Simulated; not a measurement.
The numbers below are computed, except where a source is named.
No I, configuration [Rn] 5f14 7s2 (the NIST ground configuration).

Level of theory: scalar-relativistic Kohn-Sham, PBE, spin-unpolarised, spherical densities, point nucleus; hard spherical wall at 3 bohr (a radial shooting solver on a logarithmic mesh with Libxc functionals).

Energy parts (eV):
part                       energy
total                  -995650.28
kinetic                1239761.42
electron-nucleus      -2586697.60
Hartree                 366889.47
exchange-correlation    -15603.57

Orbitals (lengths in bohr, moments of r in powers of bohr; r(max) is where P^2 peaks; r(90%) holds 90 % of the orbital's charge):
\begin{tabular}{lrrrrr}
orbital & occ. & eigenvalue (eV) & r(max) & r(90%) & <1/r> \\ \hline
1s & 2 & -150454.8 & 0.006595 & 0.0217 & 151.4 \\
2s & 2 & -29294.85 & 0.04071 & 0.0763 & 35.68 \\
2p & 6 & -23233.21 & 0.03613 & 0.0770 & 27.63 \\
3s & 2 & -7612.161 & 0.1163 & 0.185 & 12.96 \\
3p & 6 & -5970.615 & 0.1221 & 0.199 & 10.75 \\
3d & 10 & -4787.115 & 0.1004 & 0.188 & 9.831 \\
4s & 2 & -2033.552 & 0.2580 & 0.385 & 5.674 \\
4p & 6 & -1500.869 & 0.2816 & 0.426 & 4.813 \\
4d & 10 & -1049.789 & 0.2840 & 0.450 & 4.336 \\
4f & 14 & -599.4940 & 0.2421 & 0.451 & 3.996 \\
5s & 2 & -454.7937 & 0.5228 & 0.767 & 2.635 \\
5p & 6 & -283.4345 & 0.5886 & 0.883 & 2.215 \\
5d & 10 & -127.8641 & 0.6550 & 1.04 & 1.860 \\
6s & 2 & -47.4739 & 1.101 & 1.74 & 1.092 \\
6p & 6 & -9.5558 & 1.367 & 2.11 & 0.8475 \\
5f & 14 & 11.8767 & 0.7896 & 1.66 & 1.278 \\
6d & 0 & 24.5913 & 1.786 & 2.37 & 0.6876 \\
7s & 2 & 34.2231 & 2.138 & 2.52 & 0.7125 \\
7p & 0 & 60.6039 & 2.282 & 2.57 & 0.7585 \\
6f & 0 & 62.8765 & 2.135 & 2.51 & 0.7483 \\
\end{tabular}

The highest occupied level is 7s at 34.223 eV. The configuration is held as typed, so some empty levels lie below it. Summed over all electrons, <r^2> = 56.54 bohr^2, which gives a Langevin (diamagnetic) susceptibility term of -44.8 x 10^-6 cm^3/mol. The density falls to 0.001 e/bohr^3 at r = 2.90 bohr. The pressure on the wall is 1320 GPa.

Timing: the run behind this needed 0.2 s on one thread (processor not recorded).
